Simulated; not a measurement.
Reactions of C$_{5}$HBCl$_{2}$F$_{6}$O$_{2}$ (`FC(F)(F)C1=CC(C(F)(F)F)=[O+][B-](Cl)(Cl)O1`).

Program: an electronic-structure code. Geometries: PBE0-D4/def2-TZVP. ΔE: electronic, gas phase. CCSD(T)/CBS adds triple-zeta CCSD(T) − MP2 to the extrapolated MP2 energy (def2 sets, frozen cores). This one scheme is used for every species. Elements past krypton have def2 core potentials. For Br, Hf, I, In outer-core shells are correlated without core-valence functions, which leaves a few kJ/mol of doubt a bond. Scalar relativity is left out up to krypton. One conformer a species, not always the lowest.

(1) Order these by ΔE at CCSD(T)/CBS, lowest first. (Best estimate.)
A. `FC(F)(F)C1=CC(C(F)(F)F)=[O+][B-](Cl)(Cl)O1` + `[CH3][Al]([F])[I]` → `ClB(Cl)I` + `[CH3][Al-]1([F])[O]C(C(F)(F)F)=CC(C(F)(F)F)=[O+]1`
B. `FC(F)(F)C1=CC(C(F)(F)F)=[O+][B-](Cl)(Cl)O1` + `C[NH][In]([F])[F]` → `CNB(Cl)Cl` + `FC(F)(F)C1=CC(C(F)(F)F)=[O+][In-]([F])([F])[O]1`
C. `FC(F)(F)C1=CC(C(F)(F)F)=[O+][B-](Cl)(Cl)O1` + `[OH][Hf]([F])([F])[Br]` → `F[B-]1(Cl)OC(C(F)(F)F)=CC(C(F)(F)F)=[O+]1` + `[OH][Hf]([F])([Cl])[Br]`
D. `FC(F)(F)C1=CC(C(F)(F)F)=[O+][B-](Cl)(Cl)O1` + `N#[C][Al]([Cl])[Cl]` → `N#CB(Cl)Cl` + `FC(F)(F)C1=CC(C(F)(F)F)=[O+][Al-]([Cl])([Cl])[O]1`

Largest T1 diagnostic: 0.016, for `FC(F)(F)C1=CC(C(F)(F)F)=[O+][In-]([F])([F])[O]1`.

Results:

(1) B (-1.35 eV), D (-1.07 eV), C (-0.51 eV), A (-0.31 eV).

Wall-clock times of runs on species here (4 to 20 atoms): PBE0-D4/def2-TZVP relaxation (13 runs), 13 to 83 s each on 2 to 11 threads, plus one NVIDIA H100 GPU for 5 of the runs; PBE0-D4/def2-TZVP vibrational analysis (8 runs), 59 s to 3.8 min each on 2 to 4 threads. They ran on AMD EPYC 7R13 or Arm Neoverse V2 (where recorded). Some hosts were shared, so the times are rough. The program was a development build.
